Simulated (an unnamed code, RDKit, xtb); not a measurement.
Molecule: C3H6F2O, charge 0, multiplicity 1. SMILES: FC(OC)(F)C

Atoms: C1, O2, C3, C4, F5, F6, H7, H8, H9, H10, H11, H12. Bonds: C1-O2, C1-H7, C1-H8, C1-H9, O2-C3, C3-C4, C3-F5, C3-F6, C4-H10, C4-H11, C4-H12.

Optimised bond lengths (Å) and angles (degrees) at several levels: GFN-FF with xtb; MMFF94 with RDKit; UFF with RDKit; GFN2-xTB with xtb; B3LYP-D3(BJ)/def2-TZVP with the unnamed code. The GFN2-xTB and B3LYP structures are the gauche conformer about C1-O2-C3-C4. The three force fields were started from the B3LYP structure: MMFF94 and UFF stayed gauche, with a wider twist, while GFN-FF relaxed to the anti conformer, so its column describes a different conformer from the rest.

```csv
coordinate,GFN-FF,MMFF94,UFF,GFN2-xTB,B3LYP-D3(BJ)/def2-TZVP
C1-O2,(withheld),1.417,1.412,1.419,1.427
C1-H7,(withheld),1.094,1.111,1.093,1.093
C1-H8,(withheld),1.094,1.112,1.093,1.091
C1-H9,(withheld),1.094,1.109,1.087,1.087
O2-C3,(withheld),1.419,1.419,1.360,1.366
C3-C4,(withheld),1.511,1.528,1.521,1.511
C3-F5,(withheld),1.355,1.383,1.353,1.357
C3-F6,(withheld),1.354,1.391,1.378,1.382
O2-C1-H7,(withheld),111.3,112.3,111.3,111.4
O2-C1-H8,(withheld),110.6,110.6,111.0,111.1
O2-C1-H9,(withheld),108.2,108.5,105.2,105.8
H7-C1-H8,(withheld),110.2,110.5,110.0,109.9
H7-C1-H9,(withheld),108.3,107.4,109.6,109.1
```

What belongs in the gaps?


- C1-O2, GFN-FF: 1.384
- C1-H7, GFN-FF: 1.093
- C1-H8, GFN-FF: 1.093
- C1-H9, GFN-FF: 1.092
- O2-C3, GFN-FF: 1.429
- C3-C4, GFN-FF: 1.526
- C3-F5, GFN-FF: 1.345
- C3-F6, GFN-FF: 1.345
- O2-C1-H7, GFN-FF: 108.6
- O2-C1-H8, GFN-FF: 108.6
- O2-C1-H9, GFN-FF: 108.9
- H7-C1-H8, GFN-FF: 110.0
- H7-C1-H9, GFN-FF: 110.3
